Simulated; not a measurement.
Reactions of `CC(C)=CN`.

Computed with an electronic-structure code on PBE0-D4/def2-TZVP structures; ΔE is electronic, products minus reactants. CCSD(T)/CBS adds triple-zeta CCSD(T) − MP2 to the extrapolated MP2 energy (def2 sets, frozen cores). This one scheme is used for every species. Double bonds are as drawn, so ΔE can hold a change between cis and trans. Functionals use def2-TZVPP. def2 core potentials past Kr. For Ge, I, Sn outer-core shells are correlated without core-valence functions, which leaves a few kJ/mol of doubt a bond. Scalar relativity is left out up to krypton. Each species was taken in one conformer, which may not be the lowest.

```tsv
reaction	ωB97M-V (kJ/mol)	ωB97X-V (kJ/mol)
`CC(C)=CN` + SiH₄ → `C/C([SiH3])=C\N` + CH₄	-51	-48
`CC(C)=CN` + H–F → `CC(C)=CF` + NH₃	13	12
`CC(C)=CN` + `COBS` → `CCOBS` + `C/C=C/N`	-5	-5
`CC(C)=CN` + `[F][Al]([SH])[Cl]` → `C[S][Al]([F])[Cl]` + `C/C=C/N`	28	27
`CC(C)=CN` + `[SH][SnH]([Cl])[Cl]` → `C[S][SnH]([Cl])[Cl]` + `C/C=C/N`	15	15
`CC(C)=CN` + `[OH][GeH2][I]` → `C[O][GeH2][I]` + `C/C=C/N`	70	67
```

Q: Give the CCSD(T)/CBS values in the same order. (Estimate.)

A: The calculation gave: -50, 23, -4, 29, 15, 72 kJ/mol.

Largest T1 diagnostic: 0.013, for `COBS`.

Wall times of runs on species here: CCSD(T)/def2-TZVPP single point (16 runs), 0.25 s to 11 min each. They ran on 2 to 4 threads of various AMD EPYC, Arm Neoverse and Intel Xeon processors (where recorded), plus one NVIDIA H100 GPU for 2 of the runs. Some shared hosts and GPUs; development build.
